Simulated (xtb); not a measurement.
scandium atom (Sc), doublet (GFN-xTB shapes and energies of metal compounds can be far from the true ones). Base run: GFN1-xTB in xtb.

Geometry (Å):
```xyz
1

Sc     0.0000     0.0000     0.0000
```
Charge 0, spin multiplicity 2.
All else is at xtb's defaults.
Base energy -0.97395 Eh.

Each row names what was changed in the base input (with any setting that the change needs).

```csv
change,ΔE vs base (kcal/mol),SCF cycles,outcome
base,0.000,3,converged
charge = -1; multiplicity = 1,-,-,not converged
charge = 1; multiplicity = 1,287.1,51,converged
```

All states are at the same geometry, so the differences are vertical. In GFN-xTB differences between charges lack an empirical shift and aren't ionisation energies, and spin states lack spin polarisation.
